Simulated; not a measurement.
A structure relaxed at r2SCAN-D4/def2-SVP, charge 0, doublet:

```xyz
41

C     3.834   -0.259   -0.901
C     0.840   -1.622   -2.820
C    -0.779    2.118    0.700
C    -1.607    2.795    1.757
C    -0.894    2.552   -0.651
C    -0.160    1.985   -1.686
C    -0.308    2.546   -3.105
C     0.186   -1.718    2.241
C     0.731   -2.114    3.588
C    -1.210   -1.676    2.043
C    -1.801   -1.366    0.805
C    -3.319   -1.125    0.776
Cu    0.795   -0.137   -0.121
F     0.875    2.988   -3.554
F    -1.182    3.558   -3.183
F    -0.725    1.578   -3.936
F    -3.548    0.202    0.650
F    -3.954   -1.534    1.887
F    -3.888   -1.732   -0.268
O     2.981    0.026    0.197
O     1.100   -1.803   -1.427
O    -0.039    1.173    1.089
O     0.664    1.020   -1.645
O     1.058   -1.422    1.361
O    -1.238   -1.202   -0.303
H     2.989   -0.717    0.823
H     4.897   -0.212   -0.607
H     3.648    0.513   -1.661
H     3.618   -1.248   -1.340
H     0.286   -2.166   -1.023
H     0.796   -2.602   -3.325
H     1.669   -1.037   -3.239
H    -0.096   -1.067   -2.988
H    -1.046    2.832    2.701
H    -2.503    2.173    1.925
H    -1.933    3.800    1.460
H    -1.566    3.378   -0.882
H     1.243   -1.245    4.033
H     1.492   -2.899    3.455
H    -0.047   -2.467    4.276
H    -1.859   -1.866    2.898
```

Give its formula, name or SMILES.

cis-Cu(MeOH)2(tfac)2 (C12H16CuF6O6).

Summarise the bond lengths by kind (pairs closer than 1.2 times the sum of covalent radii, bridged metal pairs left out).

8 × C–C 1.39 to 1.54 Å; 6 × C–F 1.33 to 1.35 Å; 6 × C–O 1.25 to 1.43 Å; 6 × Cu–O 1.92 to 2.30 Å; 14 × C–H 1.09 to 1.10 Å; 2 × H–O 0.97 to 0.98 Å. The metal has 6 neighbours: O 2.22 Å, O 2.14 Å, O 1.97 Å, O 1.92 Å, O 1.98 Å, O 2.30 Å.

Single mean-field runs in def2-SVP are fitted with def2-universal-jkfit. Another isomer (doublet) lies 0.16 eV lower at PBE0-D4/def2-TZVP; other spin states weren't run for this one.

The r2SCAN-D4/def2-SVP relaxation behind this (41 atoms in its input) took 6.8 min of wall time on one NVIDIA H100 GPU, with 2 threads of AMD EPYC 7R13. Command: `dft run in.yaml --threads 2 --pin off --events-out ev --progress --plain --max-ram 32768MiB --backend cuda --devices 0, --max-vram 18GiB`. The host and GPU were shared, so the time is rough. The program was a development build.
